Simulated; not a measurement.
A set of 12 reactions (bond dissociation), with CCSD(T)/CBS values in kJ/mol:

```
                                          reaction     ΔE
        `FC(F)C[SiH3]` → `[CH2]C(F)F`• + `[SiH3]`•  390.0
          `CO[CH2][GeH3]` → `[CH2]OC`• + `[GeH3]`•  314.6
    `F[SiH2][S][GeH3]` → `[S][GeH3]`• + `F[SiH2]`•  411.4
   `O[SiH2]C[SiH2]F` → `[OH]`• + `F[SiH2]C[SiH2]`•  550.3
`[F][SnH]([Cl])[SeH]` → H• + `[F][Sn]([Cl])[SeH]`•  312.0
         `OB(S)O[SiH3]` → `O[B]O[SiH3]`• + `[SH]`•  447.6
`[SiH3][O][InH][Cl]` → `[O][InH][Cl]`• + `[SiH3]`•  556.7
    `F[SiH2][S][GeH3]` → `[GeH3]`• + `F[SiH2][S]`•  351.5
`[F][GeH2][S][GeH3]` → `[F][GeH2]`• + `[S][GeH3]`•  368.3
 `C=C[SiH2]N[SiH3]` → `C=C[SiH2][NH]`• + `[SiH3]`•  480.8
  `O[SiH2]C[SiH2]F` → `[CH2][SiH2]O`• + `F[SiH2]`•  406.4
`[F][SnH]([Cl])[SeH]` → `[SeH]`• + `[F][SnH][Cl]`•  300.9
```

Computed with an electronic-structure code on PBE0-D4/def2-TZVP structures; ΔE is electronic, products minus reactants. CBS: MP2 limit from def2 TZ/QZ plus the TZ coupled-cluster correction, frozen cores. This one scheme is used for every species, atoms too. DFT in def2-TZVPP. B3LYP here is the variant with VWN-RPA as its local correlation; programs differ in this. Open shells (•) are unrestricted, without spin–orbit coupling. Elements past krypton have def2 core potentials. For Ge, In, Se, Sn outer-core shells are correlated without core-valence functions, so the limit isn't a true one: a few kJ/mol of doubt a bond, and 10 to 20 or more in all where bonds break to atoms. Scalar relativity is left out up to krypton. Each species was taken in one conformer, which may not be the lowest.

Question: Give the mean, mean absolute and largest difference (level minus CCSD(T)/CBS, kJ/mol) for: PBE-D4, PBE0-D4, B3LYP-D4, ωB97X-V, ωB97M-V, PBE, r2SCAN, B3LYP, HF/def2-TZVPP, MP2/def2-TZVPP, CCSD/def2-TZVPP, HF/def2-QZVPP, HF/CBS(def2), MP2/CBS(def2). (Estimate.)

Answer: the program gave:
| level | mean | mean absolute | largest |
| --- | --- | --- | --- |
| PBE-D4 | -24.0 | 24.0 | -43.9 |
| PBE0-D4 | -21.5 | 21.5 | -39.2 |
| B3LYP-D4 | -28.7 | 28.7 | -39.0 |
| ωB97X-V | -7.2 | 7.6 | -18.3 |
| ωB97M-V | -7.3 | 9.0 | -26.9 |
| PBE | -31.9 | 31.9 | -49.2 |
| r2SCAN | -32.8 | 32.8 | -45.8 |
| B3LYP | -41.5 | 41.5 | -52.4 |
| HF/def2-TZVPP | -121.6 | 121.6 | -146.9 |
| MP2/def2-TZVPP | 5.4 | 8.3 | 21.4 |
| CCSD/def2-TZVPP | -22.9 | 22.9 | -30.6 |
| HF/def2-QZVPP | -122.0 | 122.0 | -145.4 |
| HF/CBS(def2) | -122.1 | 122.1 | -145.2 |
| MP2/CBS(def2) | 19.3 | 20.6 | 40.8 |

The largest T1 diagnostic in the set is 0.017, for `[O][InH][Cl]`• (customary mark 0.045).

CCSD(T)/CBS is a level of theory with its own doubt, and the functionals carry their triple-zeta basis error, so these figures describe this set and don't rank the functionals.

Wall-clock times of runs on species here (2 to 14 atoms): PBE-D4/def2-TZVPP single point (27 runs), 0.55 to 7 s each on 2 to 4 threads; B3LYP-D4/def2-TZVPP single point (27 runs), 0.36 to 10 s each on 2 to 4 threads; B97M-V/def2-TZVPP single point (26 runs), 0.96 to 20 s each on 2 to 4 threads; CCSD(T)/def2-QZVPP single point (8 runs), 2.7 to 32 s each on 2 threads, plus one NVIDIA H100 GPU for 3 of the runs; PBE0-D4/def2-TZVP relaxation (27 runs), 1.4 s to 2.7 min each on 2 to 4 threads, plus one NVIDIA H100 GPU for one of the runs; PBE0-D4/def2-TZVP vibrational analysis (26 runs), 2.7 s to 3.1 min each on 2 to 4 threads, plus one NVIDIA H100 GPU for one of the runs. They ran on various AMD EPYC and Arm Neoverse processors (where recorded). Some hosts and some GPUs were shared, so the times are rough. The program was a development build.
